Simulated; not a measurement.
Atom: palladium atom, Pd (charge 0, singlet).

Quantity: ionisation energy (to the doublet state of charge +1; each state is the SCF solution reached for its spin), in eV. Frozen core in correlated methods unless marked; unrestricted references for open shells; no spin-orbit coupling. Frozen are the shells of the preceding noble gas and the d and f shells that filled before the atom's block. Elements after Kr use the def2 effective core potentials (scalar-relativistic). Basis-set limits of correlation are two-point, X^-3; Hartree-Fock from the larger set.

| level | program | ionisation energy (eV) |
|---|---|---|
| SVWN5/def2-TZVPD | unnamed code | 9.18 |
| r2SCAN/def2-TZVPD | unnamed code | 8.37 |
| PBE0/def2-TZVPD | unnamed code | 8.35 |
| wB97X-V/def2-TZVPD | unnamed code | 8.24 |
| MP2/def2-QZVPPD | unnamed code | 8.67 |
| MP2/CBS(def2-TZVPPD,def2-QZVPPD) | unnamed code | 8.85 |
| RI-MP2/CBS(def2-TZVPPD,def2-QZVPPD) | unnamed code | 8.85 |

Problem. Predict the CCSD(T)/CBS(def2-TZVPPD,def2-QZVPPD) result.

Solution. 8.47 eV
